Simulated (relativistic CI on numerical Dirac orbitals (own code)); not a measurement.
Sensitivity of the levels of Cm⁸²⁺ to α and to the nuclear radius

Method of calculation: Dirac-Coulomb-Breit CI, orbitals from a KLI potential per configuration, derivatives by finite differences, unscaled Slater integrals, QED left out (own radial code, finite nucleus).

CI space (outside the closed core [Ne]): 3s²3p², 3s²3p3d, 3s3p³, 3s²3d², 3p⁴, 3s3p²3d, 3p²3d², 3s3p3d². Levels of other configurations are missing.

With x = (α/α₀)² − 1 an excitation energy changes as ω = ω₀ + qx; K = 2q/ω₀ is the relative enhancement. Terms are leading LS components, so labels can repeat. The field-shift factor is F = δν/δ⟨r²⟩ for the transition from the lowest level.

Lowest level 3s²3p² ³P0.

```tsv
Level	ω₀ (cm⁻¹)	q (cm⁻¹)	F (GHz/fm²)
3s²3p² ³P1	10356528	1.525e+07	-9290
3s²3p² ¹D2	10453745	1.523e+07	-9320
3s3p³ ³P°2	12585099	1.612e+07	-68900
3s3p³ ¹P°1	12827252	1.591e+07	-50200
3s²3p3d ³F°2	12855465	1.546e+07	-10800
3s²3p3d ³D°1	13472593	1.583e+07	-30200
3s3p²3d ³D1	15130393	1.637e+07	-71000
3s3p²3d ³D2	15219657	1.639e+07	-71000
3s²3p3d ³P°2	15254755	1.777e+07	-9460
3s²3p3d ³F°3	15282326	1.778e+07	-8890
3s3p²3d ³D3	17482548	1.868e+07	-70800
3s3p²3d ³D2	17648617	1.873e+07	-71000
3s²3p² ³P2	20906083	3.056e+07	-19200
```

At this charge energies of transitions that change n are usually good to better than 1 %, and those within a shell (Δn = 0) to a few per cent.

Problem. Which transition from the lowest level has the largest |K|?

Solution. 3s²3p² ³P1 at 10356528 cm⁻¹, K = 2.95.
